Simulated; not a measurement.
**Two structures, one formula**

Two relaxed structures of C$_{2}$H$_{3}$BS, closed shell (PBE0-D4/def2-TZVP; forces vanish, vibrations not checked).

A:

```tsv
atom	x (Å)	y (Å)	z (Å)
S1	-1.9739	0.9675	0.0085
B2	-0.3518	0.2497	0.0941
C3	0.9646	0.1472	0.7445
C4	0.7496	-0.6325	-0.3251
H5	-2.4040	0.2838	-1.0653
H6	1.7469	0.3581	1.4599
H7	1.2686	-1.3737	-0.9166
```

B:

S1  (-2.017, 1.127, -0.370)
B2  (-0.650, 0.296, -0.199)
C3  (1.526, -0.204, 0.913)
C4  (0.632, -0.483, -0.038)
H5  (2.444, -0.774, 1.017)
H6  (1.373, 0.603, 1.621)
H7  (0.831, -1.303, -0.724)
(Å)

Computed with an electronic-structure code (basis: def2-TZVPP); correlated methods freeze the cores. B3LYP uses VWN-RPA correlation.

Q: Which structure is lower at CCSD(T), and by how much? (Judge from chemistry; the value comes from the calculation.)

A: Computed: B, by 104.6 kJ/mol (electronic energy, against the other). By their contacts, A is C₂H₃BS ([SH][B]1[CH][CH]1) and B is C₂H₃BS ([CH2][CH][B][S]).

All methods give the same order:

```
   method  E(B) − E(A) (kJ/mol)
   PBE-D4                 -90.8
r2SCAN-D4                 -91.9
  PBE0-D4                 -82.1
 B3LYP-D4                -102.9
  wB97M-V                 -86.1
       HF                 -94.8
      MP2                 -98.5
     CCSD                 -99.3
  CCSD(T)                -104.6
```

T1 diagnostic: at most 0.017. The restricted Hartree–Fock reference is unstable towards an unrestricted one at one or more of these structures.

Labels in which every atom is bracketed show which atoms are joined, not bond orders.

For scale, one of the runs: CCSD(T)/def2-TZVPP, 177 basis functions, launched by `dft run in.yaml --threads 2 --pin off --events-out ev --progress --plain --max-ram 4352MiB`. Hardware: 2 CPU threads of an Arm Neoverse V2, shared host. Wall time 36 s; peak host memory 1.6 GiB.
